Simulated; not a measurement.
Reactions of Cl$_{2}$H$_{2}$OSn, SMILES `[OH][SnH]([Cl])[Cl]`.

Program: an electronic-structure code. Geometries: PBE0-D4/def2-TZVP. ΔE: electronic, gas phase. CBS: MP2 limit from def2 TZ/QZ plus the TZ coupled-cluster correction, frozen cores. This one scheme is used for every species, atoms too. No spin–orbit coupling; open shells (•) take unrestricted orbitals. Elements past krypton have def2 core potentials. For Ge, Sn outer-core shells are correlated without core-valence functions, so the limit isn't a true one: a few kJ/mol of doubt a bond, and 10 to 20 or more in all where bonds break to atoms. Scalar relativity is left out up to krypton. Each species was taken in one conformer, which may not be the lowest.

Question: Order these by ΔE at CCSD(T)/CBS, lowest first. (Estimate.)
A. `[OH][SnH]([Cl])[Cl]` + `[CH3]`• → `[OH][Sn]([Cl])[Cl]`• + CH₄
B. `[OH][SnH]([Cl])[Cl]` → `[Cl][Sn][Cl]` + H₂O
C. `[OH][SnH]([Cl])[Cl]` + `COC(=N)O` → `[OH][SnH]([OH])[Cl]` + `COC(=N)Cl`
D. `[OH][SnH]([Cl])[Cl]` + `C[S][Ge][NH2]` → `[CH3][Sn]([OH])([Cl])[Cl]` + `[NH2][Ge][SH]`
E. `[OH][SnH]([Cl])[Cl]` + `CNCN` → `[Cl][SnH2][Cl]` + `NCNCO`
F. `[OH][SnH]([Cl])[Cl]` + CH₃OH → `C[O][SnH]([Cl])[Cl]` + H₂O
G. `[OH][SnH]([Cl])[Cl]` + H₂O → `[OH][SnH]([OH])[Cl]` + HCl
H. `[OH][SnH]([Cl])[Cl]` + H• → `[OH][Sn]([Cl])[Cl]`• + H₂

Answer: A (-35.6 kcal/mol), H (-32.8 kcal/mol), D (-15.8 kcal/mol), B (-3.6 kcal/mol), F (-1.4 kcal/mol), G (+15.3 kcal/mol), E (+20.5 kcal/mol), C (+24.7 kcal/mol).

Largest T1 diagnostic: 0.017, for `[OH][Sn]([Cl])[Cl]`•.

Wall times of runs on species here (2 to 13 atoms): PBE0-D4/def2-TZVP relaxation (19 runs), 0.15 to 54 s each on 2 to 4 threads, plus one NVIDIA H100 GPU for one of the runs; PBE0-D4/def2-TZVP vibrational analysis (16 runs), 0.15 s to 3.1 min each on 2 to 4 threads. They ran on various AMD EPYC and Arm Neoverse processors (where recorded). Some hosts and some GPUs were shared, and the program was a development build.
